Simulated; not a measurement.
A geometry optimisation was started from the structure below. Ti(O)2 (intended: SMILES [O]=[Ti]=[O]), bond Ti1-O2 stretched by 0.9 A.

```xyz
3

Ti     0.2633    -0.4297     0.6215
O      1.0519     0.5975    -1.5523
O     -1.3152    -0.1678     0.9307
```
Charge 0, spin multiplicity 1.

Question: Describe the outcome of relaxing it with r2SCAN/def2-TZVP, restricted.

Answer: After 9 energy evaluations the energy has fallen by 111.6 kcal/mol and the intended bonds are there. The end point (C2v): minimum.

Final geometry:
```xyz
3

Ti     0.4166    -0.3100     0.3385
O      0.7411     0.4211    -1.0939
O     -1.1576    -0.1111     0.7554
```

Bonds are judged by distance (1.2 times the sum of covalent radii, 1.32 for bridging hydrogen, 1.5 where pieces are held stiffly; atoms across a flat four-ring of two O, N, S or halogen bridges, and doubly bridged s-block atoms, are not joined).
